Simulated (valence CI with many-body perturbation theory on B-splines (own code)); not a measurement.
## Ladder of approximations for Ds XL

Computed by configuration interaction combined with many-body perturbation theory (CI+MBPT): three valence electrons over a frozen Dirac-Fock core [Xe] 4f14, a basis of 9 s, 9 p, 10 d, 8 f, 5 g, 3 h, 1 i functions for each j, with the one-electron correlation potential Σ1, the two-electron term Σ2, the three-electron term Σ3, Breit, model QED; selected CI, second order for the rest (own B-spline code, finite nucleus).

The last digits are not significant, and no measured levels were compared; by estimate large intervals hold to a few tenths of a per cent, small ones and those within an open d or f shell to about a per cent. Only levels of the ground parity were solved; by the run's estimate the other parity begins above the list, which can be wrong where configurations are misplaced.

Each rung adds one term. CI alone is the Dirac-Coulomb CI over the frozen core; QED comes last and gives the full result, which names the levels. Energies are above (5d3/2^3) J=3/2 on the same rung, in eV.

Levels are named by their leading jj configuration (3d3/2^4 stands for four electrons in 3d with j = 3/2), which in mixed levels can hold well under half, so a name can repeat and another be missing. Letters in brackets count levels of one name in rising energy.

```csv
Level,CI alone,+ Σ1,+ Σ2,+ Σ3,+ Breit,Full
(5d3/2^2 5d5/2) J=5/2 [a],33.61,33.88,33.97,33.97,33.48,33.56
(5d3/2^2 5d5/2) J=3/2,35.27,35.52,35.56,35.59,35.11,35.19
(5d3/2^2 5d5/2) J=9/2,37.31,37.57,37.40,37.40,36.86,36.93
(5d3/2^2 5d5/2) J=1/2,37.06,37.32,37.33,37.36,36.87,36.95
(5d3/2^2 5d5/2) J=7/2,37.28,37.55,37.46,37.45,36.91,36.99
(5d3/2^2 5d5/2) J=5/2 [b],44.70,44.96,44.80,44.76,44.27,44.34
(5d3/2 5d5/2^2) J=7/2 [a],70.02,70.55,70.73,70.74,69.75,69.90
(5d3/2 5d5/2^2) J=9/2,71.92,72.44,72.50,72.51,71.48,71.64
(5d3/2 5d5/2^2) J=3/2 [a],72.85,73.37,73.62,73.61,72.65,72.81
(5d3/2 5d5/2^2) J=1/2,73.81,74.34,74.55,74.56,73.59,73.74
(5d3/2 5d5/2^2) J=5/2 [a],74.14,74.66,74.70,74.66,73.69,73.85
(5d3/2 5d5/2^2) J=11/2,75.15,75.68,75.52,75.51,74.46,74.61
(5d3/2 5d5/2^2) J=7/2 [b],77.51,78.03,77.94,77.90,76.90,77.05
(5d3/2 5d5/2^2) J=5/2 [b],77.43,77.95,77.95,77.91,76.92,77.07
(5d3/2 5d5/2^2) J=3/2 [b],83.52,84.04,84.21,84.14,83.18,83.34
(5d5/2^3) J=9/2,108.17,108.96,109.23,109.22,107.73,107.96
(5d5/2^3) J=3/2,111.93,112.72,113.04,113.01,111.56,111.79
(5d5/2^3) J=5/2,115.01,115.79,116.24,116.17,114.73,114.96
```

Problem. How does the ionisation energy move along the ladder, and which term matters most?

Solution. CI alone 1410.6, + Σ1 1413.2, + Σ2 1414.6, + Σ3 1414.6, + Breit 1413.4, + QED 1413.5 eV. The largest step is Σ1, 2.7 eV. NIST lists 1412 ± 4 eV (theoretical).

Timing: the calculation behind this took 79 s on one thread of Arm Neoverse V1. The host was shared with other jobs.
